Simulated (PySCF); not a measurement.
Here is a job for PySCF.
```python
from pyscf import gto, scf, dft

mol = gto.Mole()
mol.atom = '''
    O    -0.682833   -1.230189   -0.237236
    S    -0.010770   -0.005312    0.281276
    O    -0.716095    1.219078   -0.192258
    O     1.420468    0.021734   -0.133059
'''
mol.basis = '6-31g'
mol.charge = 0
mol.spin = 2
mol.verbose = 4
mol.build()

mf = dft.UKS(mol)
mf.xc = 'pbe0'
mf.kernel()
mf.analyze()
```

Task: What is the computed HOMO energy (PySCF with PBE0/6-31G)?

Result: -9.27 eV

Task: Estimate the <S^2> that PBE0/6-31G returns for this input.

Result: 2.018

These values belong to sulfur trioxide set up as a triplet, which is an excited state: the molecule's ground state is a planar singlet. The HOMO is the highest occupied spin-up level. Other triplet solutions weren't searched for.
